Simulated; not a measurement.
`O=C=NC[SiH3]`. Charge 0, multiplicity 1.

```xyz
10

O     2.810   -1.414   -0.858
C     1.976   -0.604   -0.741
N     1.154    0.264   -0.739
C     0.162    0.854    0.110
Si   -1.343   -0.280    0.325
H    -0.161    1.796   -0.338
H     0.586    1.101    1.089
H    -0.899   -1.558    0.936
H    -1.956   -0.548   -0.999
H    -2.329    0.390    1.213
```

Q: List the harmonic frequencies (cm⁻¹, unscaled) at PBE0-D4/def2-TZVP. (Best estimate.)

A: the program gave: 45, 114, 182, 247, 500, 564, 598, 656, 737, 847, 904, 919, 937, 950, 1233, 1263, 1465, 1523, 2225, 2237, 2246, 2405, 3048, 3103.

Q: Is this a minimum?

A: Yes, all 24 modes are real.

Q: Give the ideal-gas thermochemistry at 298.15 K and 1 bar (rigid rotor, harmonic oscillator; point group C1, symmetry number 1).

A: Zero-point energy 173.1 kJ/mol; H(298) − E = 192.8 kJ/mol; entropy 340.0 J/(mol·K), of which translation 164.6, rotation 111.4, vibration 64.1; G(298) − E = 91.5 kJ/mol. Modes under 100 cm⁻¹ are hindered rotations or soft bends, so the harmonic entropy is rough.

Wall times of runs on this molecule (10 atoms): PBE0-D4/def2-TZVP relaxation, 30 s; PBE0-D4/def2-TZVP vibrational analysis, 1.7 min. They ran on 4 threads of Arm Neoverse V2. The hosts were shared with other jobs. The program was a development build.
